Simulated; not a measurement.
# Worked example: SiH3(CN) + SiH(CC)F2 → SiH2(CN) + C2H2F2Si

Species: SiH3(CN) (silyl cyanide), singlet; SiH(CC)F2, doublet; SiH2(CN), doublet; C2H2F2Si `C#C[SiH](F)F`, singlet. A radical takes H: the energy is the difference in strength between the Si–H bond broken and the C–H bond made.

Shapes, held fixed at every level: PBE0-D4/def2-TZVP. Programs: an electronic-structure code. The zero-point and thermal change to 298 K, harmonic and unscaled (PBE0-D4/def2-TZVP), is +4.8 kJ/mol.

At B2PLYP/def2-TZVPP; 1 Eh = 2625.50 kJ/mol:

| species | energy (Eh) |
| --- | --- |
| SiH3(CN) | -383.989013 |
| SiH(CC)F2 | -565.797927 |
| SiH2(CN) | -383.339483 |
| C2H2F2Si | -566.518588 |

**Question.** Work out ΔH(298 K) of the reaction at this level.

**Answer.** 
1. Products less reactants: (-383.339483) + (-566.518588) − [(-383.989013) + (-565.797927)] = -0.071131 Eh = -186.8 kJ/mol.
2. With the thermal change: -186.8 + (+4.8) = -182.0 kJ/mol.

Other levels give -204.0 (SPW92/def2-TZVPP) to -122.4 kJ/mol (HF/def2-TZVPP). No measured value is set beside it here. Spin contamination: SiH(CC)F2 (⟨S²⟩ up to 1.18), SiH2(CN) (⟨S²⟩ up to 0.82). Open shells run unrestricted.

Timing: 32 timed runs behind this (inputs of 5 to 7 atoms) took 0.35 to 70 s of wall time each (median 5.5 s), on 2 to 4 threads of Arm Neoverse V2 (where recorded). Some hosts were shared, so the times are rough. The program was a development build.
